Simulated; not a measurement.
Xe2+, 52 electrons, occupied as [Kr] 4d10 5s2 5p4. All-electron calculation, scalar-relativistic Kohn-Sham, BLYP, spin-unpolarised, spherical densities, point nucleus. Program: a radial shooting solver on a logarithmic mesh with Libxc functionals.

Normalised radial functions P(r) = r R(r), r in bohr:

r              4s       5p
0.001085   0.0731   0.0006
0.001263   0.0832   0.0007
0.001471   0.0945   0.0009
0.001712   0.1072   0.0012
0.001993   0.1212   0.0016
0.00232    0.1367   0.0021
0.002701   0.1537   0.0027
0.003145   0.1720   0.0036
0.003661   0.1917   0.0046
0.004262   0.2125   0.0061
0.004922   0.2328   0.0078
0.00573    0.2544   0.0101
0.00667    0.2753   0.0131
0.007765   0.2946   0.0169
0.00904    0.3108   0.0217
0.01052    0.3221   0.0278
0.01225    0.3263   0.0353
0.01426    0.3209   0.0446
0.0166     0.3030   0.0558
0.01933    0.2699   0.0692
0.0225     0.2188   0.0846
0.0262     0.1479   0.1019
0.0305     0.0569   0.1205
0.03551   -0.0523   0.1393
0.04133   -0.1743   0.1566
0.04812   -0.2994   0.1698
0.05602   -0.4134   0.1760
0.06521   -0.4977   0.1712
0.07592   -0.5313   0.1518
0.08838   -0.4941   0.1147
0.1029    -0.3730   0.0588
0.1188    -0.1806  -0.0094
0.1383     0.0865  -0.0910
0.161      0.3786  -0.1708
0.1875     0.6348  -0.2329
0.2183     0.7847  -0.2592
0.2541     0.7671  -0.2346
0.2958     0.5521  -0.1527
0.3444     0.1589  -0.0208
0.4009    -0.3402   0.1376
0.4667    -0.8352   0.2859
0.5433    -1.2117   0.3820
0.6325    -1.3881   0.3909
0.7363    -1.3450   0.2965
0.8572    -1.1297   0.1095
0.9979    -0.8299  -0.1356
1.162     -0.5334  -0.3910
1.352     -0.2984  -0.6083
1.574     -0.1438  -0.7503
1.833     -0.0588  -0.7978
2.134     -0.0200  -0.7525
2.484     -0.0055  -0.6363
2.869     -0.0013  -0.4917
3.34      -0.0002  -0.3363
3.888     0.0000  -0.2041
4.526     0.0000  -0.1080
5.269     0.0000  -0.0487
6.134     0.0000  -0.0183
7.141     0.0000  -0.0056
8.314     0.0000  -0.0014
9.679     0.0000  -0.0003
11.27     0.0000  0.0000
13.12     0.0000  0.0000

4s: eigenvalue -218.48 eV, 3 radial nodes at r = 0.0331, 0.132, 0.362 bohr, <r> = 0.716 bohr, 90 % of the charge inside 1.03 bohr. 5p: eigenvalue -26.460 eV, 3 radial nodes at r = 0.117, 0.352, 0.920 bohr, <r> = 2.10 bohr, 90 % of the charge inside 3.06 bohr.

Cost: the run behind this needed 0.17 s of wall time on one thread (processor not recorded).
